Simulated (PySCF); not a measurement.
## SMILES [Br][Sn-]([Br])[Br], [Br₃Sn]-: shieldings with and without spin–orbit coupling

Bonds: Sn1-Br2 2.659 Å, Sn1-Br3 2.645 Å, Sn1-Br4 2.645 Å.

Total charge -1.

Calculated values (PySCF 2.14.0): GIAO shieldings, PBE0/pcJ-1 (dyall-v2z on Br, dyall-v2z on Sn), no solvent, finite nuclei, PBE0-D3(BJ)/def2-SVP geometry.

Equivalent atoms are averaged.

Isotropic shieldings, non-relativistic:
```tsv
atoms	σ (ppm)
Sn1	2488
Br2/Br3/Br4	2411
```

**Question.** Give the shieldings of the two-component calculation and the changes.

**Answer.** 
```tsv
atoms	place against the nearest atom past Zn	scalar change	spin change	σ, full (ppm)
Sn1	itself	-81	+579	2986
Br2/Br3/Br4	itself	-35	+339	2715
```

Scalar change: spin-free X2C less non-relativistic. Spin change: spin–orbit X2C less spin-free X2C; at a heavy nucleus it also holds the spin-dependent field terms, which shield all compounds of the element alike (a few ppm at F already).

**Question.** How much does spin–orbit coupling lower the total energy, and what happens to the HOMO–LUMO gap?

**Answer.** With screened-nuclear spin–orbit coupling the energy falls by 29.1 eV, nearly all of it in the cores of the heavy atoms; the gap goes from 5.74 to 5.58 eV.

Cost: 3 timed runs behind this (inputs of 4 atoms) needed 2.8 to 10 min of wall time each, on one thread of Arm Neoverse V2. The hosts were shared with other jobs.
